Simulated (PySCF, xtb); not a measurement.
Al(F)(Me)(NCO) (C₂H₃AlFNO), SMILES [CH3][Al]([F])[N]=C=O. The values are those of a single conformer.

Harmonic wavenumbers (cm⁻¹) from xtb 6.7.1 with GFN2-xTB at its own minimum, in rising order: 27, 49, 75, 125, 184, 229, 465, 517, 524, 615, 626, 690, 814, 1274, 1424, 1437, 1482, 2488, 2969, 2972, 2980.

Q: What does PBE-D3(BJ)/def2-SVP (PySCF) give at its own minimum? (An estimate is asked for; the answer gives what the named calculation found.)

A: 5, 59, 91, 172, 231, 246, 485, 594, 607, 649, 664, 705, 867, 1172, 1375, 1377, 1460, 2380, 2976, 3068, 3089. Paired by order, the mean absolute difference is 49 cm⁻¹ and the zero-point energies are 31.4 and 31.8 kcal/mol.
